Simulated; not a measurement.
System: C₂H₆Zn, charge 0, multiplicity 1. 
Coordinates optimised at B3LYP-D3(BJ)/def2-TZVP:
SMILES: [CH3][Zn][CH3]
```xyz
9

Zn     0.0000     0.0000     0.0000
C      1.5066     0.2348    -1.2260
H      2.2084    -0.5982    -1.1459
H      2.0502     1.1558    -1.0045
H      1.1628     0.2873    -2.2613
C     -1.5066    -0.2348     1.2260
H     -2.0630    -1.1447     0.9908
H     -2.1974     0.6087     1.1615
H     -1.1610    -0.3089     2.2594
```

Total electronic energies in hartree. Cores are frozen in the correlated levels unless marked. No spin-orbit coupling. The frozen core is the preceding noble-gas configuration, with the filled d and f shells of earlier blocks. No relativistic terms. CBS marks a two-point X^-3 extrapolation of the correlation energy; Hartree-Fock from the larger set. The bracket is a focal-point correction in the basis named.

```tsv
level	program	energy (Eh)
HF/6-31G*	unnamed code	-1856.69888
revPBE-D4/def2-TZVPD	unnamed code + dftd4	-1859.11226
B3LYP-D3(BJ)/def2-TZVPD	unnamed code + dftd3	-1859.30940
PBE0/def2-QZVPP	unnamed code	-1858.93801
LC-wPBE-D4/def2-TZVPD	unnamed code + dftd4	-1858.97004
RI-MP2/def2-TZVPP	unnamed code	-1857.92742
CCSD/def2-SVP	unnamed code	-1857.33343
CCSD(T)/6-31G	unnamed code	-1857.10189
RI-MP2/CBS(def2-TZVPPD,def2-QZVPPD)+[CCSD(T)-MP2]/def2-TZVPPD	unnamed code	-1858.0834
```

Totals of different functionals don't rank their quality; only differences between species are comparable.
